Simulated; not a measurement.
Values are calculated unless marked as measured or tabulated.
Ac2+, configuration [Rn] 7s1. Code: a radial shooting solver on a logarithmic mesh with Libxc functionals. Model: scalar-relativistic Kohn-Sham, PBE, spin-unpolarised, spherical densities, point nucleus.

Unscreened Slater integrals over Kohn-Sham orbitals (eV).

integral,value
"F0(7s,7s)",6.6103
"F0(7s,6p)",7.9512
"G1(7s,6p)",0.88122
"F0(7s,6s)",8.1692
"G0(7s,6s)",0.39914
"F0(7s,5d)",8.5606
"G2(7s,5d)",0.36942
"F0(6p,6p)",12.611
"F2(6p,6p)",6.9195
"F0(6p,6s)",13.724
"G1(6p,6s)",8.6230
"F0(6p,5d)",15.356
"F2(6p,5d)",5.1547
"G1(6p,5d)",1.6129
"G3(6p,5d)",1.5132
"F0(6s,6s)",15.360
"F0(6s,5d)",18.061
"G2(6s,5d)",3.2668
"F0(5d,5d)",25.483
"F2(5d,5d)",13.517
"F4(5d,5d)",9.1796

The run behind this took 2.6 s (wall time) on one thread (processor not recorded).
